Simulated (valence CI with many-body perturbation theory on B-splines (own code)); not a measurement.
# Fm LXII: key properties

Method: valence CI with perturbative core correlation (CI+MBPT): three valence electrons over a frozen Dirac-Fock core [Kr], a basis of 9 s, 9 p, 10 d, 8 f, 5 g, 3 h, 1 i functions for each j, with the one-electron correlation potential Σ1 (screened to all orders), the two-electron term Σ2, the three-electron term Σ3, Breit, model QED; selected single and double excitations, second order for the rest (own B-spline code, finite nucleus).

No measured spectrum was set against this ion. As an estimate, large intervals hold to a few tenths of a per cent, small ones and those within an open d or f shell to about a per cent. The list stops below the first excitations out of the core. Only levels of the ground parity were solved; by the run's estimate the other parity begins above the list, which can be wrong where configurations are misplaced.

Levels are named by their leading jj configuration (3d3/2^4 stands for four electrons in 3d with j = 3/2), which in mixed levels can hold well under half, so a name can repeat and another be missing.

Rates and lifetimes use the calculated energies. Strong lines usually hold to 10 to 20 %, long lifetimes can be off by a factor of two.

Q: What is the ground level?

A: (4d3/2^3) J=3/2, composition 43 % 4d3 2D + 38 % 4d3 4F + 13 % 4d3 2P, g = 0.758.

Q: How well does LS coupling describe the low levels?

A: Among the lowest 16 levels the leading LS term, summed over configurations, holds 58 % on average. For single configurations the figures are 58 % in LS and 100 % in jj coupling. Terms mix most in the J = 3/2 level at 712810 cm⁻¹, where the leading one holds 38 %.

Q: What is the ionisation energy?

A: 4071.8 eV; NIST lists 4070 ± 12 eV (theoretical).

Cost: the calculation behind this took 99 s of wall time on one thread of Arm Neoverse N1. The host was shared, so the time is rough.
